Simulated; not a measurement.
**Nudged elastic band run: H$_{2}$OSb, charge -1**

input.yaml

```yaml
crystal:
  periodic: [false, false, false]
  atoms:
    - { symbol: O, position_ang: [-1.704124, -0.270575, -0.103668] }
    - { symbol: Sb, position_ang: [0.08881, -0.238819, -0.6074] }
    - { symbol: H, position_ang: [0.957728, -0.867948, 0.818879] }
    - { symbol: H, position_ang: [0.657586, 1.377341, -0.10781] }
total_charge: -1
basis:
  gaussian: { orbitals: def2-TZVP }
hamiltonian:
  xc: pbe0
  dispersion: d4
neb:
  order_check: false
  images: 7
  f_tol: 0.03
  max_iterations: 60
  final_atoms:
    - { symbol: O, position_ang: [-1.58056258, -0.43692197, -0.54673287] }
    - { symbol: Sb, position_ang: [-0.24153849, 0.20591977, 0.5771596] }
    - { symbol: H, position_ang: [1.06112197, -1.00714452, 0.44813108] }
    - { symbol: H, position_ang: [0.7609791, 1.23814572, -0.47855682] }
  initial_path:
    images:
      - { positions_ang: [[-1.704124, -0.270575, -0.103668], [0.08881, -0.238819, -0.6074], [0.957728, -0.867948, 0.818879], [0.657586, 1.377341, -0.10781]] }
      - { positions_ang: [[-1.75351791, -0.22920492, -0.21290192], [0.01293567, -0.26353498, -0.44948001], [1.08701965, -0.87670643, 0.78341875], [0.65356259, 1.36944533, -0.12103582]] }
      - { positions_ang: [[-1.80291183, -0.18783484, -0.32213583], [-0.06293867, -0.28825095, -0.29156002], [1.21631131, -0.88546486, 0.74795849], [0.64953919, 1.36154966, -0.13426164]] }
      - { positions_ang: [[-1.85230574, -0.14646477, -0.43136975], [-0.138813, -0.31296693, -0.13364003], [1.34560296, -0.89422329, 0.71249824], [0.64551578, 1.35365399, -0.14748746]] }
      - { positions_ang: [[-1.90169965, -0.10509469, -0.54060367], [-0.21468733, -0.33768291, 0.02427996], [1.47489461, -0.90298173, 0.67703798], [0.64149237, 1.34575832, -0.16071328]] }
      - { positions_ang: [[-1.82141538, -0.18805151, -0.54213597], [-0.22140012, -0.20178224, 0.16249987], [1.37145145, -0.92902243, 0.61981126], [0.67136405, 1.31885517, -0.24017416]] }
      - { positions_ang: [[-1.74113112, -0.27100833, -0.54366827], [-0.22811291, -0.06588157, 0.30071978], [1.26800829, -0.95506312, 0.56258453], [0.70123573, 1.29195202, -0.31963505]] }
      - { positions_ang: [[-1.66084685, -0.35396515, -0.54520057], [-0.2348257, 0.0700191, 0.43893969], [1.16456513, -0.98110382, 0.50535781], [0.73110742, 1.26504887, -0.39909593]] }
      - { positions_ang: [[-1.58056258, -0.43692197, -0.54673287], [-0.24153849, 0.20591977, 0.5771596], [1.06112197, -1.00714452, 0.44813108], [0.7609791, 1.23814572, -0.47855682]] }
```

Launched with:

```bash
$ dft run input.yaml --threads 1 --pin off --max-ram 2048MiB --backend cpu --events-out ev --progress --plain --runs-dir out
```

Output, in part (warnings, iteration lines, the closing report on the highest movable image, with atoms numbered from 0):

```
NEB end point (image 0): max|allowed force component| = 5.625e-3 eV/Å (the criterion of neb.relax_end_points is 1.000e-2)
NEB end point (image 8): max|allowed force component| = 4.896e-3 eV/Å (the criterion of neb.relax_end_points is 1.000e-2)
NEB iter   1: max|band force component| = 6.444e0 eV/Å  barrier→ = 3.1880 eV  barrier← = 3.1880 eV  Δτ_max = 0.1900 Å  (455 SCF iters)
NEB iter   2: max|band force component| = 1.562e0 eV/Å  barrier→ = 2.4846 eV  barrier← = 2.4846 eV  Δτ_max = 0.2000 Å  (302 SCF iters)
NEB iter   3: max|band force component| = 6.480e-1 eV/Å  barrier→ = 2.3406 eV  barrier← = 2.3406 eV  Δτ_max = 0.0468 Å  (256 SCF iters)
NEB iter   4: max|band force component| = 2.920e-1 eV/Å  barrier→ = 2.3223 eV  barrier← = 2.3223 eV  CI = image 4  Δτ_max = 0.0251 Å  (246 SCF iters)
NEB iter   5: max|band force component| = 9.934e-2 eV/Å  barrier→ = 2.3192 eV  barrier← = 2.3192 eV  CI = image 4  Δτ_max = 0.0104 Å  (251 SCF iters)
NEB iter   6: max|band force component| = 3.148e-2 eV/Å  barrier→ = 2.3188 eV  barrier← = 2.3188 eV  CI = image 4  Δτ_max = 0.0014 Å  (257 SCF iters)
NEB iter   7: max|band force component| = 9.085e-3 eV/Å  barrier→ = 2.3188 eV  barrier← = 2.3188 eV  CI = image 4  Δτ_max = 0.0000 Å  (650 SCF iters)
Total energy: -8613.64825401 eV, -316.5457347942 hartree
Atom 0 at    -1.933187     0.181175    -0.624654 Å, force     0.002918    -0.001838    -0.004181 eV/Å
Atom 1 at    -0.293748    -0.490196     0.041844 Å, force    -0.006846     0.002056     0.006365 eV/Å
Atom 2 at     1.782480    -0.771122     0.734778 Å, force     0.002696     0.000211    -0.004155 eV/Å
Atom 3 at     0.444456     1.080142    -0.151967 Å, force     0.001232    -0.000429     0.001971 eV/Å
Dipole moment:    -0.277272    -0.218311    -0.025047 e Å
```

The forces met the threshold. A vibrational analysis at the climbing image gives one clearly imaginary mode, 1275i cm⁻¹: a first-order saddle point. Limits of this set-up: an anion without diffuse functions, the dipole of an ion depends on the origin.

Final band (atoms are numbered from 1 in the order of the input):

| image | path coordinate (Å) | energy (eV) | height of Sb2 over the plane of its neighbours (Å) |
| --- | --- | --- | --- |
| 0 | 0.00 | 0.00 | -0.87 |
| 1 | 0.37 | 0.22 | -0.82 |
| 2 | 0.74 | 0.81 | -0.69 |
| 3 | 1.12 | 1.62 | -0.43 |
| 4 | 1.49 | 2.32 | 0.00 |
| 5 | 1.86 | 1.61 | 0.43 |
| 6 | 2.23 | 0.81 | 0.69 |
| 7 | 2.61 | 0.22 | 0.82 |
| 8 | 2.98 | 0.00 | 0.87 |

The run took 2.1 min on 1 CPU thread of a shared host.
